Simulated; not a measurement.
## Nudged elastic band run: HfTi$_{4}$S$_{8}$

Input file:

```yaml
crystal:
  lattice:
    - [6.82, 0.0, 0.0]
    - [-3.41, 5.906293, 0.0]
    - [0.0, 0.0, 14.9]
  atoms:
    - { symbol: Ti, position: [-0.00655039, 0.00768962, 0.16434336] }
    - { symbol: S, position: [0.3251208, 0.15003955, 0.27139093] }
    - { symbol: S, position: [0.16646148, 0.33371247, 0.07030799] }
    - { symbol: Ti, position: [-0.00657199, 0.48665115, 0.16436207] }
    - { symbol: S, position: [0.32507251, 0.67596927, 0.27139529] }
    - { symbol: S, position: [0.16708349, 0.83397221, 0.0792114] }
    - { symbol: Ti, position: [0.5144456, 0.00768989, 0.1643382] }
    - { symbol: S, position: [0.8337657, 0.16733257, 0.26667739] }
    - { symbol: S, position: [0.66745251, 0.33372355, 0.07031053] }
    - { symbol: Ti, position: [0.50041237, 0.50062403, 0.16691291] }
    - { symbol: S, position: [0.85109862, 0.67596955, 0.27139805] }
    - { symbol: S, position: [0.6673921, 0.83457127, 0.0703277] }
    - { symbol: Hf, position: [0.50040621, 0.50062049, 0.34620539] }
basis:
  ecutwfc: 420.0
kpoints:
  mp_grid: { grid: [4, 4, 1] }
hamiltonian:
  xc: pbe
  pseudopotentials: { kind: paw, paw: { folder: soft_1 } }
scf:
  occupations: { method: gaussian, width: 0.15 }
  lower_state_search: "off"
neb:
  images: 5
  f_tol: 0.05
  initial_path: linear
  max_iterations: 35
  optimiser: fire
  spring: 2.0
  final_atoms:
    - { symbol: Ti, position: [0.00041238, 0.00062405, 0.16691291] }
    - { symbol: S, position: [0.35109863, 0.17596957, 0.27139805] }
    - { symbol: S, position: [0.16739211, 0.33457129, 0.0703277] }
    - { symbol: Ti, position: [0.01444561, 0.50768991, 0.1643382] }
    - { symbol: S, position: [0.33376571, 0.66733259, 0.26667739] }
    - { symbol: S, position: [0.16745252, 0.83372357, 0.07031053] }
    - { symbol: Ti, position: [0.49342802, -0.01334883, 0.16436207] }
    - { symbol: S, position: [0.82507252, 0.17596929, 0.27139529] }
    - { symbol: S, position: [0.6670835, 0.33397223, 0.0792114] }
    - { symbol: Ti, position: [0.49344962, 0.50768964, 0.16434336] }
    - { symbol: S, position: [0.82512081, 0.65003957, 0.27139093] }
    - { symbol: S, position: [0.66646149, 0.83371249, 0.07030799] }
    - { symbol: Hf, position: [1.00040622, 1.00062051, 0.34620539] }
  order_check: true
```

Run as:

```bash
$ dft run input.yaml --threads 4 --pin off --max-ram 10240MiB --backend cpu --events-out ev --progress --plain --runs-dir out
```

Output, in part (warnings, iteration lines):

```
NEB end point (image 0): max|allowed force component| = 1.473e-2 eV/Å (the criterion of neb.relax_end_points is 1.000e-2)
NEB end point (image 6): max|allowed force component| = 1.473e-2 eV/Å (the criterion of neb.relax_end_points is 1.000e-2)
NEB iter   1: max|band force component| = 4.858e1 eV/Å  barrier→ = 16.9250 eV  barrier← = 16.9250 eV  Δτ_max = 0.2000 Å  (86 SCF iters)
NEB iter   2: max|band force component| = 1.212e1 eV/Å  barrier→ = 3.9533 eV  barrier← = 3.9533 eV  Δτ_max = 0.2000 Å  (52 SCF iters)
NEB iter   3: max|band force component| = 2.614e0 eV/Å  barrier→ = 1.6634 eV  barrier← = 1.6634 eV  Δτ_max = 0.0502 Å  (56 SCF iters)
NEB iter   4: max|band force component| = 2.731e0 eV/Å  barrier→ = 1.4394 eV  barrier← = 1.4394 eV  Δτ_max = 0.1033 Å  (45 SCF iters)
NEB iter   5: max|band force component| = 2.607e0 eV/Å  barrier→ = 1.2240 eV  barrier← = 1.2240 eV  Δτ_max = 0.1560 Å  (46 SCF iters)
NEB iter   6: max|band force component| = 1.534e0 eV/Å  barrier→ = 1.0754 eV  barrier← = 1.0754 eV  Δτ_max = 0.1849 Å  (51 SCF iters)
NEB iter   7: max|band force component| = 2.314e0 eV/Å  barrier→ = 0.9623 eV  barrier← = 0.9623 eV  Δτ_max = 0.0095 Å  (45 SCF iters)
NEB iter   8: max|band force component| = 2.094e0 eV/Å  barrier→ = 0.9291 eV  barrier← = 0.9291 eV  Δτ_max = 0.0180 Å  (35 SCF iters)
NEB iter   9: max|band force component| = 1.701e0 eV/Å  barrier→ = 0.8766 eV  barrier← = 0.8766 eV  Δτ_max = 0.0245 Å  (37 SCF iters)
NEB iter  10: max|band force component| = 1.207e0 eV/Å  barrier→ = 0.8231 eV  barrier← = 0.8231 eV  Δτ_max = 0.0283 Å  (40 SCF iters)
NEB iter  11: max|band force component| = 8.016e-1 eV/Å  barrier→ = 0.7804 eV  barrier← = 0.7804 eV  Δτ_max = 0.0290 Å  (40 SCF iters)
NEB iter  12: max|band force component| = 1.019e0 eV/Å  barrier→ = 0.7486 eV  barrier← = 0.7486 eV  Δτ_max = 0.0274 Å  (40 SCF iters)
NEB iter  13: max|band force component| = 1.127e0 eV/Å  barrier→ = 0.7185 eV  barrier← = 0.7185 eV  Δτ_max = 0.0259 Å  (40 SCF iters)
NEB iter  14: max|band force component| = 1.160e0 eV/Å  barrier→ = 0.6760 eV  barrier← = 0.6760 eV  Δτ_max = 0.0349 Å  (38 SCF iters)
NEB iter  15: max|band force component| = 1.122e0 eV/Å  barrier→ = 0.6134 eV  barrier← = 0.6134 eV  Δτ_max = 0.0493 Å  (40 SCF iters)
NEB iter  16: max|band force component| = 8.868e-1 eV/Å  barrier→ = 0.5359 eV  barrier← = 0.5359 eV  Δτ_max = 0.0635 Å  (38 SCF iters)
NEB iter  17: max|band force component| = 1.065e0 eV/Å  barrier→ = 0.4818 eV  barrier← = 0.4818 eV  CI = image 5  Δτ_max = 0.0698 Å  (38 SCF iters)
NEB iter  18: max|band force component| = 8.378e-1 eV/Å  barrier→ = 0.5086 eV  barrier← = 0.5086 eV  CI = image 5  Δτ_max = 0.0027 Å  (39 SCF iters)
NEB iter  19: max|band force component| = 8.418e-1 eV/Å  barrier→ = 0.5115 eV  barrier← = 0.5115 eV  CI = image 5  Δτ_max = 0.0054 Å  (24 SCF iters)
NEB iter  20: max|band force component| = 8.479e-1 eV/Å  barrier→ = 0.5173 eV  barrier← = 0.5173 eV  CI = image 5  Δτ_max = 0.0080 Å  (26 SCF iters)
NEB iter  21: max|band force component| = 8.533e-1 eV/Å  barrier→ = 0.5262 eV  barrier← = 0.5262 eV  CI = image 5  Δτ_max = 0.0107 Å  (29 SCF iters)
NEB iter  22: max|band force component| = 8.556e-1 eV/Å  barrier→ = 0.5383 eV  barrier← = 0.5383 eV  CI = image 5  Δτ_max = 0.0134 Å  (29 SCF iters)
NEB iter  23: max|band force component| = 8.515e-1 eV/Å  barrier→ = 0.5534 eV  barrier← = 0.5534 eV  CI = image 5  Δτ_max = 0.0158 Å  (29 SCF iters)
NEB iter  24: max|band force component| = 8.370e-1 eV/Å  barrier→ = 0.5712 eV  barrier← = 0.5712 eV  CI = image 5  Δτ_max = 0.0200 Å  (29 SCF iters)
NEB iter  25: max|band force component| = 8.037e-1 eV/Å  barrier→ = 0.5925 eV  barrier← = 0.5925 eV  CI = image 5  Δτ_max = 0.0245 Å  (31 SCF iters)
NEB iter  26: max|band force component| = 7.422e-1 eV/Å  barrier→ = 0.6164 eV  barrier← = 0.6164 eV  CI = image 5  Δτ_max = 0.0294 Å  (31 SCF iters)
NEB iter  27: max|band force component| = 6.428e-1 eV/Å  barrier→ = 0.6411 eV  barrier← = 0.6411 eV  CI = image 5  Δτ_max = 0.0346 Å  (32 SCF iters)
NEB iter  28: max|band force component| = 4.986e-1 eV/Å  barrier→ = 0.6645 eV  barrier← = 0.6645 eV  CI = image 5  Δτ_max = 0.0403 Å  (34 SCF iters)
NEB iter  29: max|band force component| = 3.781e-1 eV/Å  barrier→ = 0.6837 eV  barrier← = 0.6837 eV  CI = image 5  Δτ_max = 0.0455 Å  (34 SCF iters)
NEB iter  30: max|band force component| = 3.663e-1 eV/Å  barrier→ = 0.6942 eV  barrier← = 0.6942 eV  CI = image 5  Δτ_max = 0.0037 Å  (35 SCF iters)
NEB iter  31: max|band force component| = 3.502e-1 eV/Å  barrier→ = 0.6931 eV  barrier← = 0.6931 eV  CI = image 5  Δτ_max = 0.0072 Å  (26 SCF iters)
NEB iter  32: max|band force component| = 3.659e-1 eV/Å  barrier→ = 0.6915 eV  barrier← = 0.6915 eV  CI = image 5  Δτ_max = 0.0105 Å  (28 SCF iters)
NEB iter  33: max|band force component| = 3.786e-1 eV/Å  barrier→ = 0.6900 eV  barrier← = 0.6900 eV  CI = image 5  Δτ_max = 0.0137 Å  (30 SCF iters)
NEB iter  34: max|band force component| = 3.734e-1 eV/Å  barrier→ = 0.6888 eV  barrier← = 0.6888 eV  CI = image 5  Δτ_max = 0.0031 Å  (32 SCF iters)
NEB iter  35: max|band force component| = 3.533e-1 eV/Å  barrier→ = 0.6882 eV  barrier← = 0.6882 eV  CI = image 5  Δτ_max = 0.0060 Å  (23 SCF iters)
Error: NEB band did not converge after 35 iterations: max|band force component| = 3.53e-1 eV/Å (threshold 5.0e-2); raise `neb.max_iterations` in a new run, which can start from the last band evaluated (`neb.initial_path`, with `crystal.atoms` and `neb.final_atoms` set to its first and last images), …
```

It did not converge within its limit. The band didn't meet its force threshold, so its energies are provisional: the largest band force was still 0.35 eV/Å, and over the last iterations the top stayed at 0.69 eV. Inner images lie below an end point, which means an intermediate or an end that isn't the lowest structure nearby. Limits of this set-up: coarse k mesh, slab without dipole correction, a typed lattice constant that wasn't relaxed here.

Final band (atoms are numbered from 1 in the order of the input):

| image | path coordinate (Å) | energy (eV) | S5–Hf13 (Å) | Ti10–Hf13 (Å) | Ti1–Hf13 (Å) |
| --- | --- | --- | --- | --- | --- |
| 0 | 0.00 | 0.00 | 2.35 | 2.67 | 4.36 |
| 1 | 0.74 | 0.48 | 2.32 | 2.69 | 3.92 |
| 2 | 1.50 | 0.28 | 2.30 | 2.87 | 3.48 |
| 3 | 2.30 | -0.43 | 2.32 | 3.19 | 3.19 |
| 4 | 3.06 | 0.16 | 2.49 | 3.43 | 2.89 |
| 5 | 3.63 | 0.69 | 3.05 | 3.72 | 2.73 |
| 6 | 4.66 | 0.00 | 4.11 | 4.36 | 2.67 |

Time of the run: 44 min on 4 threads of Arm Neoverse V2 (shared host), peak memory 3.4 GiB.
